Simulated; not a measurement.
The numbers below are computed, except where a source is named.
Species: Fm0.3+. Configuration: [Kr] 4d10 4f14 5s1.7 5p6 5d10 5f12 6s2 6p6 7s2 (fractional occupations, a model configuration). Level of theory: Dirac Kohn-Sham, PBE, spin-unpolarised, spherical densities, finite nucleus; open shells fill j = l - 1/2 first; Fermi nuclear charge, rms radius 5.89 fm (estimated from 0.836 A^(1/3) + 0.57 fm) (a radial shooting solver on a logarithmic mesh with Libxc functionals).

Normalised radial functions P(r) = r R(r) (large component), r in bohr:

r            6p1/2    7s1/2
0.0005872   0.0115   0.0193
0.0008086   0.0151   0.0234
0.001114    0.0198   0.0280
0.001533    0.0261   0.0330
0.002112    0.0347   0.0378
0.002908    0.0466   0.0419
0.004005    0.0628   0.0439
0.005515    0.0846   0.0420
0.007595    0.1128   0.0339
0.01046     0.1459   0.0174
0.0144      0.1782  -0.0081
0.01984     0.1953  -0.0384
0.02732     0.1729  -0.0615
0.03762     0.0836  -0.0581
0.05181    -0.0750  -0.0134
0.07135    -0.2339   0.0569
0.09747    -0.2450   0.0896
0.1342     -0.0034   0.0224
0.1848      0.3196  -0.0987
0.2546      0.2846  -0.0976
0.3506     -0.2168   0.0780
0.4828     -0.5389   0.1709
0.6648     -0.0854  -0.0249
0.9156      0.7032  -0.2589
1.261       1.0052  -0.1778
1.736       0.7274   0.1791
2.391       0.3178   0.5065
3.293       0.0831   0.5922
4.535       0.0116   0.4391
6.245       0.0007   0.2087
8.6         0.0000   0.0592
11.84       0.0000   0.0085

6p1/2: eigenvalue -39.609 eV, 4 radial nodes at r = 0.0451, 0.135, 0.311, 0.688 bohr, <r> = 1.39 bohr, 90 % of the charge inside 2.02 bohr. 7s1/2: eigenvalue -5.976 eV, 6 radial nodes at r = 0.0131, 0.0552, 0.142, 0.310, 0.647, 1.50 bohr, <r> = 3.65 bohr, 90 % of the charge inside 5.38 bohr.

Time and hardware: the run behind this took 0.22 s of wall time on one thread (processor not recorded).
